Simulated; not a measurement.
Values are calculated unless marked as measured or tabulated.
Species: the gold ion Au+. Configuration: [Xe] 4f14 5d10.

Code: a radial shooting solver on a logarithmic mesh with Libxc functionals. Model: scalar-relativistic Kohn-Sham, PBE, spin-unpolarised, spherical densities, point nucleus.

Energy parts (eV):
total: -517329.95
kinetic: 578990.91
electron-nucleus: -1286792.09
Hartree: 200324.00
exchange-correlation: -9852.78

Orbitals (lengths in bohr, moments of r in powers of bohr; r(max) is where P^2 peaks):
| orbital | occ. | eigenvalue (eV) | r(max) | <r> |
|---|---|---|---|---|
| 1s | 2 | -80797.10 | 0.01041 | 0.01686 |
| 2s | 2 | -14262.36 | 0.06016 | 0.07111 |
| 2p | 6 | -12328.87 | 0.04981 | 0.06424 |
| 3s | 2 | -3372.725 | 0.1696 | 0.1838 |
| 3p | 6 | -2812.030 | 0.1690 | 0.1851 |
| 3d | 10 | -2213.741 | 0.1376 | 0.1677 |
| 4s | 2 | -738.6783 | 0.3826 | 0.4070 |
| 4p | 6 | -554.8677 | 0.4028 | 0.4335 |
| 4d | 10 | -334.3552 | 0.4103 | 0.4584 |
| 5s | 2 | -116.8783 | 0.8480 | 0.9275 |
| 4f | 14 | -89.5817 | 0.3756 | 0.4987 |
| 5p | 6 | -68.3440 | 0.9534 | 1.074 |
| 5d | 10 | -15.3283 | 1.215 | 1.575 |

The highest occupied level is 5d at -15.328 eV. Summed over all electrons, <r^2> = 48.34 bohr^2, which gives a Langevin (diamagnetic) susceptibility term of -38.3 x 10^-6 cm^3/mol. For comparison, the ionisation energy in NIST's Atomic Spectra Database is 20.20 eV (measured). In exact Kohn-Sham theory the highest level is minus the ionisation energy, but local and semilocal functionals leave it too shallow, through self-interaction and a potential that decays too fast; potentials with the right tail come closer. The density falls to 0.001 e/bohr^3 at r = 3.78 bohr.

Run time: the run behind this took 0.16 s of wall time on one thread (processor not recorded).
